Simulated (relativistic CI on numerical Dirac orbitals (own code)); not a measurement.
# Calculated levels, Mc¹¹¹⁺

Computed by Dirac-Coulomb-Breit CI, KLI orbitals optimised for each configuration, model QED (radiative potential, 1s self-energy scaled to tabulated hydrogen-like ionisation energies up to Z = 110 and extrapolated), unscaled Slater integrals (own radial code, finite nucleus).

Configurations in the expansion (outside the closed core 1s2): 2s², 2s2p, 2p², 2p3s, 2s3s, 2p3p, 2s3p, 2s3d, 2s4s, 2s4p, 2s4d, 2s4f, 2s5s, 2s5p, 3s², 2s5d, 2s5f, 2s5g, 3s3p, 3p². Levels of other configurations are missing.

```
No.  Configuration  Term  J  E (10³ cm⁻¹)    %  Landé g  Lifetime (s)  jj configuration (%)
  1            2s²    ¹S  0             0   97                                  closed (97)
  2           2s2p   ³P°  0          1938  100                               2s 2p1/2 (100)
  3           2s2p   ³P°  1          2226   67    1.183      3.33e-10        2s 2p1/2 (100)
  4            2p²    ³P  0          6197   65               9.80e-12          2p1/2^2 (97)
  5           2s2p   ³P°  2        110446  100    1.392      1.04e-13        2s 2p3/2 (100)
  6           2s2p   ¹P°  1        111887   67    1.084      5.58e-16        2s 2p3/2 (100)
  7            2p²    ³P  1        113682  100    1.422      7.40e-16     2p1/2 2p3/2 (100)
  8            2p²    ¹D  2        113732   66    1.059      7.60e-16     2p1/2 2p3/2 (100)
  9            2p²    ³P  2        222809   66    1.239      3.74e-16         2p3/2^2 (100)
 10            2p²    ¹S  0        223866   67               3.60e-16         2p3/2^2 (100)
 11           2s3s    ³S  1        276796  100    1.892      2.88e-16           2s 3s (100)
 12           2s3s    ¹S  0        277517   98               3.57e-16            2s 3s (98)
 13           2s3p   ³P°  1        277681   64    1.224      2.14e-16         2s 3p1/2 (97)
 14           2s3p   ³P°  0        277808   99               1.70e-14         2s 3p1/2 (99)
 15           2p3s   ³P°  0        279195   99               3.68e-16         2p1/2 3s (99)
 16           2p3s   ³P°  1        279223   65    1.225      3.11e-16         2p1/2 3s (97)
 17           2p3p    ³D  1        279380   74    0.558      1.40e-16     2p1/2 3p1/2 (100)
 18           2p3p    ³P  0        280658   66               1.32e-16      2p1/2 3p1/2 (98)
 19           2s3p   ³P°  2        309998  100    1.431      3.59e-15        2s 3p3/2 (100)
 20           2s3p   ¹P°  1        310137   67    1.152      4.47e-16        2s 3p3/2 (100)
 21           2s3d    ³D  2        310389   61    1.033      7.30e-17         2s 3d3/2 (99)
 22           2s3d    ³D  1        310402  100    0.488      7.76e-17        2s 3d3/2 (100)
 23           2p3p    ³D  2        312107   50    1.096      8.05e-16      2p1/2 3p3/2 (99)
 24           2p3p    ³P  1        312140   50    1.483      6.11e-16     2p1/2 3p3/2 (100)
 25           2s3d    ³D  3        316798  100    1.276      9.94e-17        2s 3d5/2 (100)
 26           2s3d    ¹D  2        317007   62    1.045      9.67e-17        2s 3d5/2 (100)
 27           2s4s    ³S  1        368096  100    1.908      4.72e-16           2s 4s (100)
 28           2s4s    ¹S  0        368355  100               4.94e-16           2s 4s (100)
 29           2s4p   ³P°  1        368428   67    1.240      3.39e-16        2s 4p1/2 (100)
 30           2s4p   ³P°  0        368462  100               8.75e-16        2s 4p1/2 (100)
```

Energies count from the lowest computed level; ° marks odd parity; lifetimes are radiative, by E1, M1, E2, M2 decay to levels of this space only; some are left blank where a channel outside the calculation adds to the decay or the decay crosses a small, uncertain gap. Filled j subshells are mostly left out of the jj labels.

The mean weight of the leading LS term, summed over parents, in these 30 levels is 81 %, and that of the leading jj configuration (from the same eigenvectors) 99 %, so jj coupling describes them better and the LS labels are nominal.

At this charge energies of transitions that change n are usually good to better than 1 %, and those within a shell (Δn = 0) to a few per cent.

LS names give the leading component of a level, which can be under half, so a name can repeat, a term be missing and a line seem to break the LS rules.

Run time: the calculation behind this took 2.3 s of wall time on one thread (processor not recorded).
